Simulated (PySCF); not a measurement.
## From a computed spectrum to the compound

A species of 9 atoms with charge 2 has these harmonic modes (PBE0, small Gaussian bases with core potentials, PySCF 2.14.0):

| cm⁻¹ | km/mol | symmetry |
| --- | --- | --- |
| 162 | 29.3 | b1 |
| 263 | 0.0 | a2 |
| 295 | 8.7 | a1 |
| 368 | 8.1 | b2 |
| 423 | 55.1 | b1 |
| 495 | 33.2 | b2 |
| 532 | 48.6 | a1 |
| 842 | 14.4 | b1 |
| 903 | 8.2 | a1 |
| 1034 | 3.9 | b1 |
| 1051 | 0.0 | a2 |
| 1062 | 37.1 | a1 |
| 1131 | 20.1 | b2 |
| 1249 | 170.9 | b2 |
| 1361 | 297.8 | a1 |
| 1408 | 8.9 | b2 |
| 1574 | 367.6 | b2 |
| 1612 | 286.3 | a1 |
| 3183 | 0.6 | a1 |
| 3184 | 31.4 | b2 |
| 3246 | 61.3 | a1 |

Problem. Which species is it, and in which structure?

Solution. [Eu(mal)]2+ (singlet in the valence; each metal's 4f electrons, 6 of them, lie in its core potential, out of spins and levels):
```xyz
9

Eu    0.0000    0.0000   -0.7893
O     1.3012    0.0000    0.8310
O    -1.3012    0.0000    0.8310
C     1.2174    0.0000    2.1301
C    -1.2174    0.0000    2.1301
C     0.0000    0.0000    2.8065
H     2.1756    0.0000    2.6723
H    -2.1756    0.0000    2.6723
H     0.0000    0.0000    3.8991
```
Ideal gas at 298.15 K and 1 bar: S = 344.0 J/(mol K), Cp = 89.9 J/(mol K), H − H(0 K) = 17.4 kJ/mol (rigid rotor, harmonic modes, spin degeneracy alone, that of the 4f electrons in the core included). An lcecp potential fixes the number of 4f electrons, so in runs with it no electron can move into or out of that shell.
 Other answers can fit too; this one was computed.

The PySCF run behind this (9 atoms in its input) needed 2.1 min on 2 threads of Arm Neoverse V2. The host was shared with other jobs.
